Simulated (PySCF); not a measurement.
# Computed properties of C3H7InO, SMILES C=[CH][InH][O]C

In(H)(vinyl)(OMe) (C₃H₇InO), SMILES [CH]([InH][O]C)=C. Coordinates come from a B3LYP-D3(BJ)/def2-SVP optimisation. The structure was generated by enumeration; whether it is a known compound was not checked. The def2 effective core potentials stand for the cores of In; spin–orbit coupling is left out. Other conformers were not sampled. All values are computed for the isolated molecule unless a solvent is named; none is compared with measurement here.

**Structure.** All 30 harmonic modes at B3LYP-D3(BJ)/def2-SVP (PySCF) are real, so it is a minimum. With heavy atoms numbered as in [InH:1]([CH:3]=[CH2:4])[O:8][CH3:9], the shortest bond between them is C3–C4 at 1.341 Å and the longest In1–C3 at 2.153 Å.

**Vibrations.** The strongest infrared lines (harmonic, unscaled, degenerate partners summed) lie at 1812 cm⁻¹ (198 km/mol, H 99 %), 1133 cm⁻¹ (188 km/mol, O 47 %, C 42 %, H 11 %), 482 cm⁻¹ (135 km/mol, H 89 %). The softest mode is at 30 cm⁻¹ and the zero-point energy is 55.2 kcal/mol.

**Electronic structure.** CAM-B3LYP/def2-TZVP (PySCF) places the frontier levels at -8.53 and -0.73 eV, a gap of 7.80 eV, and gives a dipole moment of 2.35 D and a mean polarisability of 75.9 bohr³. PBE/def2-TZVP (PySCF) at the same geometry gives -5.72 and -2.35 eV, so its gap is 4.43 eV narrower. An orbital gap is neither the optical nor the fundamental gap.

**Excitations.** TDA-CAM-B3LYP/def2-SVPD (PySCF) has S1 at 4.61 eV (269 nm, f = 0.001, dark); the most intense of the 10 singlets computed lies at 6.07 eV (f = 0.14). T1 (TDA) is at 4.06 eV, 0.55 eV under S1. TDA-PBE/def2-SVPD (PySCF) puts S1 at 3.51 eV. No vertical singlet excitation falls in the visible range (under 3.1 eV).
